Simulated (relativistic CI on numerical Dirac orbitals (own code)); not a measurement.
# Line list: Forbidden lines, Mc106+

Calculated at this level of theory: Dirac-Coulomb-Breit CI, orbitals from a KLI potential per configuration, model QED, unscaled Slater integrals (own radial code, finite nucleus).

CI space (outside the closed core 1s2): 2s²2p⁵, 2s2p⁶, 2s²2p⁴3s, 2s²2p⁴3p, 2s²2p⁴3d, 2p⁶3s, 2s2p⁵3s, 2p⁶3p, 2s²2p⁴4s, 2p⁶3d, 2s²2p⁴4p, 2s²2p³3s², 2s2p⁵3p, 2s²2p⁴4d, 2s²2p⁴4f, 2s²2p³3s3p, 2s2p⁵3d, 2s²2p⁴5s, 2s²2p³3s3d, 2s²2p⁴5p, 2s²2p³3p², 2s²2p⁴5d, 2s²2p⁴5f, 2s²2p⁴5g, 2s²2p³3p3d, 2s²2p³3d², 2s2p⁴3s², 2s2p⁵4s, 2s2p⁴3s3p, 2s2p⁵4p, 2s2p⁵4d, 2s2p⁵4f, 2s2p⁴3s3d, 2s2p⁴3p², 2s2p⁴3p3d, 2s2p⁵5s. Levels of other configurations are missing.

```csv
λ vac (Å),Lower,Upper,Type,A (s⁻¹),gf,Branching (%)
0.3343,2s²2p⁵ ²P°3/2 [1],2s2p⁵3d ⁴D°5/2 [153],E2,9.59e+13,9.64e-03,6.0
0.3345,2s²2p⁵ ²P°3/2 [1],2s2p⁵3d ²F°7/2 [149],E2,1.87e+14,2.51e-02,11.1
0.3433,2s²2p⁵ ²P°3/2 [1],2s²2p⁴3p ²D°5/2 [127],E2,1.40e+13,1.49e-03,5.6
0.3436,2s²2p⁵ ²P°3/2 [1],2s²2p⁴3p ²D°3/2 [125],E2,1.63e+13,1.16e-03,6.9
0.3436,2s²2p⁵ ²P°3/2 [1],2s²2p⁴3p ²F°7/2 [123],E2,1.80e+13,2.55e-03,7.7
0.3482,2s²2p⁵ ²P°3/2 [1],2s²2p⁴5f ²F°7/2 [119],E2,2.76e+13,4.01e-03,2.8
0.3494,2s²2p⁵ ²P°3/2 [1],2s²2p⁴5f ²D°5/2 [108],E2,7.73e+13,8.48e-03,7.6
0.3494,2s²2p⁵ ²P°3/2 [1],2s²2p⁴5f ²D°3/2 [106],E2,4.61e+13,3.38e-03,4.7
0.3494,2s²2p⁵ ²P°3/2 [1],2s²2p⁴5f ²F°7/2 [104],E2,6.31e+13,9.24e-03,6.3
0.3864,2s²2p⁵ ²P°3/2 [1],2s²2p⁴4f ²F°7/2 [59],E2,3.75e+13,6.71e-03,2.0
0.3879,2s²2p⁵ ²P°3/2 [1],2s²2p⁴4f ²D°5/2 [58],E2,1.21e+14,1.64e-02,6.3
0.3879,2s²2p⁵ ²P°3/2 [1],2s²2p⁴4f ²D°3/2 [57],E2,6.54e+13,5.90e-03,3.5
0.3879,2s²2p⁵ ²P°3/2 [1],2s²2p⁴4f ²F°7/2 [56],E2,9.17e+13,1.65e-02,4.8
0.3895,2s²2p⁵ ²P°3/2 [1],2s²2p⁴4f ⁴D°1/2 [51],E2,4.13e+13,1.88e-03,2.1
0.5333,2s²2p⁵ ²P°3/2 [1],2s²2p⁴3p ²P°3/2 [13],E2,2.46e+13,4.20e-03,10.1
0.5333,2s²2p⁵ ²P°1/2 [2],2s²2p⁴3p ²D°5/2 [127],E2,1.52e+13,3.88e-03,6.1
0.5356,2s²2p⁵ ²P°3/2 [1],2s²2p⁴3p ⁴D°7/2 [10],E2,7.63e+12,2.63e-03,3.6
0.6373,2s²2p⁵ ²P°3/2 [1],2s²2p⁴3p ²D°5/2 [7],E2,1.96e+13,7.16e-03,94.7
1.0259,2s²2p⁴3d ²F7/2 [15],2s²2p⁴5g ²H11/2 [105],E2,1.53e+13,2.90e-02,2.6
1.0820,2s²2p⁴3d ⁴F9/2 [20],2s²2p⁴5g ⁴H13/2 [113],E2,1.64e+13,4.03e-02,2.9
```

Terms are leading LS components. Brackets give the number of a level in order of energy, since labels repeat. The list gives strong lines, with weight on those to low levels, among the lowest 315 of 1520 levels, so that lines to higher ones, which can be the strongest, are missing. Levels whose partners in the same complex of configurations lie outside the list can be far off, and so can their lines. Rates are taken at the computed energies, electric ones in the length gauge.

At this charge energies of transitions that change n are usually good to better than 1 %, and those within a shell (Δn = 0) to a few per cent.

LS names give the leading component of a level, which can be under half, so a name can repeat, a term be missing and a line seem to break the LS rules.

Time and hardware: the calculation behind this took 3.2 s of wall time on one thread (processor not recorded).
